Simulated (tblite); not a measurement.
C5H11Si2 (doublet state).
Cartesian coordinates in Å at the GFN2-xTB level; atoms count from 1:
```
atom  x, y, z in Å
C1    -2.5916    0.9516   -0.3619
C2    -1.4948    0.2271   -0.1980
C3    -1.5232   -1.2670   -0.2830
Si4    0.1862    1.0180    0.1689
C5     1.1600    0.1229    1.5012
Si6    2.4769   -0.5795    0.3677
C7     1.5927    0.4290   -1.0072
H8    -2.5801    2.0265   -0.2948
H9    -3.5526    0.5030   -0.5705
H10   -2.5093   -1.6320   -0.5664
H11   -0.7939   -1.6189   -1.0105
H12   -1.2515   -1.6948    0.6814
H13    0.0128    2.4700    0.3109
H14    1.1049    0.1689    2.5779
H15    2.4297   -2.0345    0.1740
H16    3.8607   -0.1829    0.6520
H17    1.2689   -0.1471   -1.8700
H18    2.1954    1.2459   -1.3940
```

Computed values, GFN2-xTB/tblite, gas phase, harmonic and unscaled. This tight-binding method is rough: wavenumbers can miss measured ones by several per cent, in bad cases by 10 to 20. Modes of hydrogen on silicon can be 10 to 20 % off. One conformer, not necessarily the lowest. Open shells enter through the occupations alone, without spin polarisation, and single modes of such species can be off by tens of per cent.

Harmonic wavenumbers (cm⁻¹): 30.8, 51.3, 114.0, 133.8, 155.7, 237.8, 287.9, 349.7, 381.7, 410.8, 441.0, 466.4, 521.6, 590.9, 616.1, 619.4, 675.8, 680.6, 693.2, 747.0, 759.4, 786.4, 824.4, 904.3, 941.2, 965.6, 1011.5, 1018.2, 1037.8, 1084.0, 1214.6, 1397.9, 1425.1, 1473.8, 1480.7, 1486.0, 1687.0, 2180.8, 2189.6, 2210.3, 3001.8, 3005.4, 3013.2, 3019.7, 3020.8, 3053.7, 3057.4, 3107.6.

A = 3564, B = 1086, C = 1012 MHz; mass 127.040 u (most abundant isotopes); point group C1, symmetry number 1; spin multiplicity 2.

**Question.** Zero-point energy?

**Answer.** Half the sum of the wavenumbers: 29282 cm⁻¹ = 350.29 kJ/mol.

**Question.** Entropy at 298.15 K, 1 bar (ideal gas, RRHO, classical rotation)?

**Answer.** Translation 169.27, rotation 120.48, vibration 133.21, spin (R ln 2) 5.76: S = 428.7 J/(mol K).

**Question.** And Cp and H(298.15 K) − H(0)?

**Answer.** Cp = 173.06 J/(mol K), of which vibrations give 139.80 (their classical limit is 48 R = 399.1); H(298.15 K) − H(0) = 30.56 kJ/mol without the zero-point energy, 20.64 from vibrations.

**Question.** How do the functions run with temperature in this model?

**Answer.** 
| T (K) | S (J/(mol K)) | Cp (J/(mol K)) | H − H(0) (kJ/mol) | G − H(0) (kJ/mol) | ln q(vib) |
| --- | --- | --- | --- | --- | --- |
| 150 | 336.7 | 101.7 | 10.10 | -40.40 | 3.60 |
| 250 | 400.2 | 151.0 | 22.75 | -77.31 | 6.35 |
| 400 | 485.4 | 212.9 | 50.29 | -143.86 | 10.54 |
| 600 | 583.1 | 268.7 | 98.86 | -250.99 | 15.97 |
| 900 | 702.9 | 321.4 | 188.01 | -444.56 | 23.45 |

q(vib) and H(0) count from the zero-point level.

**Question.** Which modes carry the vibrational entropy at 298.15 K?

**Answer.** 30.8 cm⁻¹: 24.17; 51.3 cm⁻¹: 19.94; 114.0 cm⁻¹: 13.39; 133.8 cm⁻¹: 12.09; 155.7 cm⁻¹: 10.88; 237.8 cm⁻¹: 7.61 J/(mol K); the other 42 give 45.12 together.

Hindered rotation and anharmonicity are outside this model. Other conformers, if any are populated, would add a mixing term that is left out. The structure is chiral; the term R ln 2 for an equal mix with its mirror image is left out.

Timing: the GFN2-xTB harmonic vibrations run behind this (18 atoms in its input) took 1.1 s (wall time) on one thread of AMD EPYC, with a peak memory of 0.18 GiB. The host was shared with other jobs.
